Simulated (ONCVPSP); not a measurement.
## plutonium (Pu): one change to an ONCV potential, before and after

Pu (Z = 94), optimised norm-conserving Vanderbilt (ONCV), made with ONCVPSP 4.0.1 (PBE, scalar-relativistic). Core [Xe] 4f14 5d10, reference 5f6 6s2 6p6 7s2. Waves: 6s+7s: rc 2.45 bohr, ncon 3, nbas 7, qcut 4.5 1/bohr, 2 projectors; 6p: rc 2.85 bohr, ncon 4, nbas 8, qcut 3.8 1/bohr, 3 projectors, debl 2.9 Ha; d scattering state at 0.33 Ha: rc 3.00 bohr, ncon 4, nbas 8, qcut 3.7 1/bohr, 2 projectors, debl 2.5 Ha; 5f: rc 1.50 bohr, ncon 3, nbas 8, qcut 9.9 1/bohr, 3 projectors, debl 2 Ha. Local part: polynomial inside 1.10 bohr (lpopt 5, dvloc0 0 Ha). Core correction: Teter function, fcfact 5, rcfact 1.75.

In the d channel the program set the typed energies aside and used 0.050, 2.550 Ha.

Change: s: qcut 4; p: qcut 3.4; d: qcut 3.3; f: qcut 8.7.

Cutoffs: the cutoffs (Ha) at which the residual kinetic energy of the hardest occupied pseudo-wave falls to 1 and 0.1 mHa per electron; they do not see the model core or the augmentation charge, which bear on the density cutoff. Errors are all-electron minus pseudo energies relative to the spin-unpolarised reference configuration.

Task: What does the change do?

Result: The potential gets neither clearly harder nor softer (41 Ha and 47 Ha → 37 Ha and 122 Ha); both files keep a bound ghost (s); of the 3 tests that both files solve, the error grows in 1 and shrinks in 0 by more than 15 % and 0.3 meV (median size 8.5 → 25.2 meV); the range in which the d phases agree narrows (upper end at the end of the scan → 3.0).

| quantity | base | changed |
| --- | --- | --- |
| cutoff, loose | 41 Ha | 37 Ha |
| cutoff, tight | 47 Ha | 122 Ha |
| loose cutoff by channel | s 6.4 Ha, p 5.1 Ha, f 41 Ha | s 5.0 Ha, p 5.0 Ha, f 37 Ha |
| bound ghosts | s | s |
| GHOST(+) flags under 300 eV | p at 45.0 eV, d at 69.0 eV | p at 39.8 eV, d at 81.5 eV |
| tests with a reliable result | 3 of 4 | 3 of 4 |
| error for 5f6 6s2 6p6 7s1, meV [ΔE 6.33 eV] | -8.5 | -8.3 |
| error for 5f6 6s2 6p6 7s0, meV [ΔE 18.05 eV] | -49 | -48 |
| error for 5f6 6s2 6p6 6d1 7s1, meV [ΔE 2.56 eV] | -1.3 | +25 |
| s: phases at 2.48 bohr within 0.05 rad from the reference energy up to (Ha; the scan ends near 5) | 2.9 | 2.6 |
| p: phases at 2.90 bohr within 0.05 rad from the reference energy up to (Ha; the scan ends near 5) | to the end of the scan | to the end of the scan |
| d: phases at 3.04 bohr within 0.05 rad from the reference energy up to (Ha; the scan ends near 5) | to the end of the scan | 3.0 |
| f: phases at 1.52 bohr within 0.05 rad from the reference energy up to (Ha; the scan ends near 5) | to the end of the scan | to the end of the scan |
| rms error of d²Exc/dni dnj with the model core, mHa | 3.90 | 3.97 |

 A true bound ghost makes a file unfit for plane-wave use even where its test errors are small: the radial tests pick states by their node count and pass the ghost by.

The phases are scanned on a grid, which can step over a narrow ghost, so a range of agreement may be shorter than given.

Two timed runs behind this took 7.8 s of wall time each, on one thread (processor not recorded).
